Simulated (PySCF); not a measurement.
Core binding energy against partial charge

Species: C5H10GeSi.
Geometry (PBE0-D3(BJ)/def2-SVP, Å), atoms numbered from 1 in this order:
```xyz
17
C5H10GeSi angstrom
C      0.4565    3.0692   -0.0901
C      0.0576    1.9859    0.2961
Si    -0.5181    0.3246    0.8474
C     -2.2676    0.0567    0.2421
C     -2.6537   -0.9983   -0.4838
C      0.6533   -0.9840    0.1975
Ge     2.5341   -0.7235    0.6887
H      0.8154    4.0266   -0.4243
H     -0.4986    0.3320    2.3432
H     -3.0229    0.8084    0.5085
H     -3.6902   -1.1291   -0.8140
H     -1.9506   -1.7825   -0.7869
H      0.5967   -1.0070   -0.9036
H      0.3324   -1.9718    0.5677
H      2.6639   -0.5578    2.2144
H      3.3537   -1.9537    0.2532
H      3.0952    0.5266   -0.0078
```

Binding energies: PySCF 2.14.0, delta-SCF UKS SCAN, pcX-2 on the ionised atom, pcseg-1 elsewhere, spin-free X2C. Charges: PBE0/pcSseg-1 ground-state density, for the ionised atom.

```tsv
atom	environment	C 1s (eV)	Mulliken (e)	IAO (e)	Hirshfeld (e)	ESP (e)
C6	sp3 carbon bound to silicon	289.86	-0.850	-0.794	-0.238	-0.422
C2	alkyne carbon	290.03	-0.183	-0.335	-0.156	-0.245
C4	alkene CH carbon	290.04	-0.488	-0.421	-0.137	-0.413
C1	terminal alkyne carbon	290.24	-0.219	-0.187	-0.086	-0.304
C5	terminal =CH2 carbon	290.45	-0.176	-0.268	-0.079	-0.243
```

Question: How well does each charge scheme correlate with the binding energies over these sites?

Answer: Hirshfeld: r = 0.91, slope 3.2 eV per e; IAO: r = 0.78, slope 0.7 eV per e; Mulliken: r = 0.76, slope 0.6 eV per e; ESP: r = 0.69, slope 1.8 eV per e. Hirshfeld charges have the highest r, on only 5 points.

Question: The point-charge model writes a binding energy as kq + V + constant, with V the potential of the other atoms' charges at the site. What does it give with the Mulliken charges?

Answer: V = Σ 14.40 eV Å × q/r over all other atoms: +10.20 eV at C6, +1.57 eV at C2, +5.32 eV at C4, +0.84 eV at C1, +0.96 eV at C5. Fitting binding energy − V to q gives k = 14.4 eV per e and leaves an rms residual of 0.47 eV, against 0.13 eV for the fit on q alone. The model has no term for differences in relaxation between sites.

Spin contamination (⟨S²⟩ against 0.75 for a pure doublet) is marked for C 1s of C2 (0.87) and C 1s of C1 (0.85), which makes these values less certain. One conformer (not necessarily the lowest) at the PBE0-D3(BJ)/def2-SVP geometry, without solvent, vibrations or thermal averaging.

Timing: of two timed runs behind this (inputs of 17 atoms), the shorter took 60 s of wall time and the longer 1.7 min, on one thread of Arm Neoverse V1. Of these: PBE0/pcSseg-1 NMR shielding, 60 s. The hosts were shared, so the times are rough.
